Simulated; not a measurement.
Fr3+, configuration [Hg] 6p4.

All-electron calculation, scalar-relativistic Kohn-Sham, r2SCAN, spin-polarised, spherical densities, finite nucleus; open shells are filled with parallel spins first (spin-orbit coupling, left out, can overturn this in heavy ions); meta-GGA in the generalised Kohn-Sham scheme; Fermi nuclear charge, rms radius 5.6951 fm. Program: a radial shooting solver on a logarithmic mesh with Libxc functionals.

Energy parts (hartree):
part                       energy
total                 -24249.2075
kinetic                27896.1421
electron-nucleus      -60805.0427
Hartree                 9087.2106
exchange-correlation    -427.5175

Orbitals (lengths in bohr, moments of r in powers of bohr; r(max) is where P^2 peaks):
1s up: occ. 1; eigenvalue (hartree) -3728.462; <1/r> 111.3; r(max) 0.008953
1s down: occ. 1; eigenvalue (hartree) -3728.458; <1/r> 111.3; r(max) 0.008953
2s up: occ. 1; eigenvalue (hartree) -684.1837; <1/r> 26.23; r(max) 0.05251
2s down: occ. 1; eigenvalue (hartree) -684.1832; <1/r> 26.23; r(max) 0.05251
2p up: occ. 3; eigenvalue (hartree) -578.6226; <1/r> 22.50; r(max) 0.04426
2p down: occ. 3; eigenvalue (hartree) -578.6207; <1/r> 22.50; r(max) 0.04426
3s up: occ. 1; eigenvalue (hartree) -170.0446; <1/r> 9.713; r(max) 0.1482
3s down: occ. 1; eigenvalue (hartree) -170.0435; <1/r> 9.713; r(max) 0.1482
3p up: occ. 3; eigenvalue (hartree) -140.1758; <1/r> 8.648; r(max) 0.1496
3p down: occ. 3; eigenvalue (hartree) -140.1742; <1/r> 8.648; r(max) 0.1496
3d up: occ. 5; eigenvalue (hartree) -111.9046; <1/r> 8.063; r(max) 0.1222
3d down: occ. 5; eigenvalue (hartree) -111.9029; <1/r> 8.063; r(max) 0.1222
4s up: occ. 1; eigenvalue (hartree) -42.21813; <1/r> 4.206; r(max) 0.3316
4s down: occ. 1; eigenvalue (hartree) -42.21497; <1/r> 4.206; r(max) 0.3316
4p up: occ. 3; eigenvalue (hartree) -32.40279; <1/r> 3.751; r(max) 0.3516
4p down: occ. 3; eigenvalue (hartree) -32.39964; <1/r> 3.751; r(max) 0.3516
4d up: occ. 5; eigenvalue (hartree) -21.69875; <1/r> 3.381; r(max) 0.3560
4d down: occ. 5; eigenvalue (hartree) -21.69514; <1/r> 3.381; r(max) 0.3560
4f up: occ. 7; eigenvalue (hartree) -10.10034; <1/r> 3.018; r(max) 0.3150
4f down: occ. 7; eigenvalue (hartree) -10.09630; <1/r> 3.018; r(max) 0.3150
5s up: occ. 1; eigenvalue (hartree) -9.31425; <1/r> 1.833; r(max) 0.7049
5s down: occ. 1; eigenvalue (hartree) -9.30516; <1/r> 1.832; r(max) 0.7051
5p up: occ. 3; eigenvalue (hartree) -6.41717; <1/r> 1.586; r(max) 0.7822
5p down: occ. 3; eigenvalue (hartree) -6.41114; <1/r> 1.585; r(max) 0.7827
5d up: occ. 5; eigenvalue (hartree) -3.18649; <1/r> 1.275; r(max) 0.9052
5d down: occ. 5; eigenvalue (hartree) -3.17575; <1/r> 1.279; r(max) 0.9051
6s up: occ. 1; eigenvalue (hartree) -2.06473; <1/r> 0.7535; r(max) 1.572
6s down: occ. 1; eigenvalue (hartree) -1.98964; <1/r> 0.7638; r(max) 1.560
6p up: occ. 3; eigenvalue (hartree) -1.39935; <1/r> 0.6177; r(max) 1.870
6p down: occ. 1; eigenvalue (hartree) -1.31534; <1/r> 0.6174; r(max) 1.865

The highest occupied level is 6p down at -35.792 eV. The spin density at the nucleus is -22.45 e/bohr^3 (1s -2.44, 2s 1.13, 3s 1.62, 4s 1.56, 5s 6.27, 6s -30.59). The electron density at the nucleus is 4.457e+06 e/bohr^3 (large components only). Spin moment in Bohr magnetons: 2. The density falls to 0.001 e/bohr^3 at r = 3.75 bohr. Summed over all electrons, <r^2> = 49.99 bohr^2, which gives a Langevin (diamagnetic) susceptibility term of -39.6 x 10^-6 cm^3/mol. For comparison, the ionisation energy in NIST's Atomic Spectra Database is 39 eV (theoretical). In exact Kohn-Sham theory the highest level is minus the ionisation energy, but local and semilocal functionals leave it too shallow, through self-interaction and a potential that decays too fast; potentials with the right tail come closer.

The calculation behind this took 0.25 s on one thread (processor not recorded).
